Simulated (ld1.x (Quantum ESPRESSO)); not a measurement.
praseodymium: ultrasoft pseudisation with PBE, scalar-relativistic reference atom.

```json
{
 "Element": "Pr",
 "Generator": "ld1.x (Quantum ESPRESSO) 7.5",
 "Type": "ultrasoft",
 "Functional": "PBE",
 "Relativity": "scalar-relativistic",
 "Frozen core": "[Kr] 4d10",
 "Valence charge": "13",
 "Reference configuration": "4f3 5s2 5p6 5d0 6s2 6p0",
 "Partial waves": "5s (bound): rcut 1.95, rcutus 2.00 bohr; 6s (bound): rcut 1.95, rcutus 2.00 bohr; 5p (bound): rcut 2.45, rcutus 2.65 bohr; 6p (bound, empty): rcut 2.45, rcutus 2.65 bohr; 5d (bound, empty): rcut 3.10, rcutus 3.85 bohr; 5d channel at 0.65 Ry: rcut 3.10, rcutus 3.85 bohr; 4f (bound): rcut 1.25, rcutus 1.35 bohr; 4f channel at 0.45 Ry: rcut 1.25, rcutus 1.35 bohr",
 "Local potential": "all-electron potential smoothed inside 2.05 bohr (lloc = -2)",
 "Core correction": "Bessel-smoothed model core inside 0.85 bohr",
 "Augmentation charge": "built from norm-conserving waves at rcut, not smoothed further"
}
```

All-electron outer shells of the reference configuration (PBE, scalar-relativistic, ld1.x):

```tsv
shell	level (eV)	outermost node (bohr)	outermost maximum (bohr)
4p	-215.23	0.32	0.60
4d	-110.50	0.30	0.64
5s	-39.03	0.74	1.35
5p	-21.47	0.79	1.53
6s	-3.46	1.81	3.85
5d	-2.02	0.91	2.28
4f	-1.25	–	0.69
6p	-1.24	2.18	5.13
```

What the tests gave:

```json
{
 "Configuration tests": "test run stopped at test 3 of 7 (negative rho)",
 "Lowest eigenvalue of the overlap operator": "-5.04 (d channel); it is negative, so in a basis up to 400 Ry S is not positive definite and the file is unfit for use"
}
```

A Bessel basis up to 400 Ry misses an occupied level by 0.50 Ry, so cutoffs and ghosts were not judged. Its overlap operator is not positive definite in a basis up to 400 Ry (lowest eigenvalue d -5.04), so the file is unfit for use: the generalised eigenproblem breaks down once the basis is large enough, and its test numbers describe a broken file. The potential misses its own reference levels by up to 1.1 eV, so it is not fit for use.

Generation and tests took about 3.4 s on one core of a shared server CPU.
